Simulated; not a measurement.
Reaction (substitution at a C–C bond): `CC1(Cl)C=C1` + `[OH][Al]([OH])[SH]` → `C[O][Al]([OH])[SH]` + `ClC1C=C1`

Calculated with an electronic-structure code (gas phase, PBE0-D4/def2-TZVP geometries, no zero-point term in ΔE). CCSD(T)/CBS adds triple-zeta CCSD(T) − MP2 to the extrapolated MP2 energy (def2 sets, frozen cores). This one scheme is used for every species. Functionals use def2-TZVPP. HSE06 is defined as in plane-wave codes. Each species was taken in one conformer, which may not be the lowest.

```
         level  ΔE (kcal/mol)  difference from CCSD(T)/CBS
        B97M-V           17.8                         -0.8
    r2SCANh-D4           17.6                         -1.0
    r2SCAN0-D4           17.7                         -0.9
      HSE06-D4           17.3                         -1.3
           PBE           16.7                         -1.9
        revPBE           15.9                         -2.7
         HSE06           16.9                         -1.7
   HF/def2-SVP           13.0                         -5.6
 MP2/CBS(def2)           20.7                          2.1
CCSD/CBS(def2)           18.1                         -0.5
   CCSD(T)/CBS           18.6                            0
```

Largest T1 diagnostic among the species: 0.012.

At CCSD(T), def2-SVP lies −1.7 kcal/mol from the extrapolated value and def2-TZVPP −0.7 kcal/mol. In def2-TZVPP, CCSD(T) changes the Hartree–Fock value by +4.0 kcal/mol (the triples alone add +0.5 kcal/mol) and MP2 changes it by +6.0 kcal/mol.

CCSD(T)/CBS has its own doubt, a few kJ/mol and more with outer-core shells, so smaller differences from it don't rank the levels.

Wall-clock times of runs on species here (7 to 10 atoms): PBE0-D4/def2-TZVPP single point (4 runs), 2.4 to 6.5 s each; r2SCAN0-D4/def2-TZVPP single point (4 runs), 4 to 8.5 s each; PBE0-D4/def2-TZVP relaxation (4 runs), 18 to 41 s each; PBE0-D4/def2-TZVP vibrational analysis (3 runs), 76 s to 2.4 min each. They ran on 2 to 4 threads of Arm Neoverse V1 or virtual AMD Turin (where recorded). Some hosts were shared with other jobs. The program was a development build.
